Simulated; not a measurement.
Relaxations of different proposals for one formula. C2H10OSi2, drawn as COC[SiH2][SiH3]. Multiplicity 1 throughout.

Start A:

```xyz
15

C      0.7741    -0.2970     1.8342
O     -0.4676     0.3483     2.0025
C     -1.1960     0.2738     0.7978
Si    -0.1765    -0.6472    -0.4656
Si     0.2020     0.6778    -2.2231
H      1.3789    -0.2583     2.7676
H      0.6387    -1.3503     1.5014
H      1.3435     0.2334     1.0437
H     -1.4017     1.2888     0.3908
H     -2.1478    -0.2863     0.9358
H     -0.9042    -1.8476    -0.9028
H      1.1068    -1.0403     0.1344
H      0.9279     1.8772    -1.7799
H     -1.0831     1.0742    -2.8176
H      1.0051    -0.0465    -3.2191
```
Charge 0, spin multiplicity 1.

Calculation: PBE0/def2-TZVP, restricted as run.

```csv
,start,first stationary point,final structure,"point group; torsions C1-O2-C3-Si4, O2-C3-Si4-Si5, H6-C1-O2-C3 (°)",ΔE (kcal/mol)
A,"torsions set: C1-O2-C3-Si4 = 0 deg, O2-C3-Si4-Si5 = -120 deg, H6-C1-O2-C3 = 180 deg",minimum,same bonds,"C1; 78, 176, 179",1.7
B,"torsions set: C1-O2-C3-Si4 = 180 deg, O2-C3-Si4-Si5 = 180 deg, H6-C1-O2-C3 = -60 deg",minimum,same bonds,"Cs; -180, -180, -61",0.4
C,force-field geometry of the drawing,minimum,same bonds,"C1; 179, 52, -61",0.0
D,flat 2D drawing with 0.05 A of noise,minimum,same bonds,"C1; -71, -43, -178",1.5
E,"torsions set: C1-O2-C3-Si4 = 60 deg, O2-C3-Si4-Si5 = 120 deg, H6-C1-O2-C3 = 180 deg",minimum,same bonds,"C1; 79, 177, 179",1.7
```

ΔE is the electronic energy of the final structure above the lowest one found. Bonds are judged by distance (1.2 times the sum of covalent radii, 1.32 for bridging hydrogen, 1.5 where pieces are held stiffly; atoms across a flat four-ring of two O, N, S or halogen bridges, and doubly bridged s-block atoms, are not joined). These are local relaxations, not a global search.
